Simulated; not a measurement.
Results of a calculation; reference values are marked as such.
Kinetic energies: the exact non-interacting value of the Kohn-Sham orbitals and orbital-free approximations, as 100 (|E| - |E exact|)/|E exact|, negative where the magnitude is too small. Species: Sr+ [Kr] 5s1; Be2+ [He]. Code: a radial shooting solver on a logarithmic mesh with Libxc functionals. Model: non-relativistic Kohn-Sham, PBE, spin-polarised, spherical densities, point nucleus. Every spin shell is full or empty, so the densities are truly spherical. Functionals are evaluated on that one density, not self-consistently.

functional           Sr+     Be2+
exact (hartree)  3131.10  13.5758
Thomas-Fermi       -5.76    -9.43
von Weizsacker    -54.47    0.00
TF + vW           +39.77   +90.57
TF + vW/9          -0.70    +1.68
LC94               +0.06    +1.26
APBEK              +0.13    +1.15
revAPBEK           +0.34    +2.03
Thakkar            -0.48    +1.51
Ernzerhof          -0.37    +5.30

Time and hardware: of two timed runs behind this, the shorter took 0.06 s of wall time and the longer 0.2 s, on one thread (processor not recorded).
